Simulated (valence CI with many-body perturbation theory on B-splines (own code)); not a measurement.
## Energy levels of Rf XLI

Calculated by valence CI with perturbative core correlation (CI+MBPT): four valence electrons over a frozen Dirac-Fock core [Kr] 4d10 4f14, radial functions for each j: 11 s, 11 p, 10 d, 8 f, 5 g, 2 h, with the one-electron correlation potential Σ1, the two-electron term Σ2, the three-electron term Σ3, Breit, model QED; selected CI, second order for the rest, scaled by the run's own slope (own B-spline code, finite nucleus).

No measured spectrum was set against this ion. As an estimate, large intervals hold to a few tenths of a per cent, small ones and those within an open d or f shell to about a per cent. The list stops below the first excitations out of the core. The start configuration was taken from a lighter ion of the sequence.

Levels 1 to 5 of 5, with energies above the lowest level, (5s^2 5p1/2^2) J=0. "Leading %" is the weight of the configuration and term that name the level; weights of strongly mixed levels are sums over their largest components and can fall short. In the jj column 3d3/2^4 stands for four electrons in 3d with j = 3/2. Lifetimes count E1, E2, E3, M1 and M2 decay at the calculated energies, and are blank where another channel may lead or the interval is too uncertain; long ones can be off by a factor of two.

| No. | Configuration | Term | J | E (eV) | Leading % | Second component | Lifetime | Leading jj |
| --- | --- | --- | --- | --- | --- | --- | --- | --- |
| 1 | 5s2.5p2 | 3P | 0 | 0.00 | 68 | 32 % 5s2.5p2 1S |  | 5s^2 5p1/2^2 (100 %) |
| 2 | 5s2.5p2 | 3P | 1 | 158.83 | 100 |  | 43.2 ns | 5s^2 5p1/2 5p3/2 (100 %) |
| 3 | 5s2.5p2 | 1D | 2 | 162.01 | 65 | 35 % 5s2.5p2 3P | 184 ns | 5s^2 5p1/2 5p3/2 (100 %) |
| 4 | 5s.5p3 | 3P° | 2 | 252.09 | 48 | 26 % 5s.5p3 5S° | 27.8 ps | 5s 5p1/2^2 5p3/2 (98 %) |
| 5 | 5s.5p3 | 3D° | 1 | 262.69 | 31 | 29 % 5s.5p3 1P° | 805 fs | 5s 5p1/2^2 5p3/2 (97 %) |

The ionisation energy to 5s2.5p 2P°_1/2 of the next ion comes out as 1662.1 eV. All 5 levels together are meant to be complete up to 296.59 eV.

The run behind this took 98 s of wall time on one thread of Arm Neoverse V1. The host was shared with other jobs, which can slow a run.
